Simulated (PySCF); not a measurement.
Electron correlation in Rn (radon, neutral)

[Xe] 4f14 5d10 6s2 6p5 6d1, one real determinant (an excited configuration). Computed with PySCF 2.14 in aug-cc-pwCVDZ-PP with ECP60MDF (6s5p4d1f, 48 functions), with a scalar-relativistic core potential. Frozen: 5s2 5p6 5d10; 8 electrons correlated.

| level | correlation energy (mhartree) |
| --- | --- |
| CCSD | -91.85 |
| (T) | -2.98 |
| CCSD(T) | -94.83 |

Diagnostics: T1 = 0.0060, D1 = 0.0129, largest double amplitude 0.147.

The real determinant used has ⟨L²⟩ near 8 against 12 for a pure F term, so it mixes terms. Spin-orbit coupling, absent here, splits the open shell strongly. The outer electron is Rydberg-like, and this basis confines it to a smaller radius and binds it less than a complete one would.

Cost of the coupled-cluster step: of the order of 1.9 core-seconds, for 8 correlated electrons.

The reference is one real determinant that mixes LS terms of this configuration.
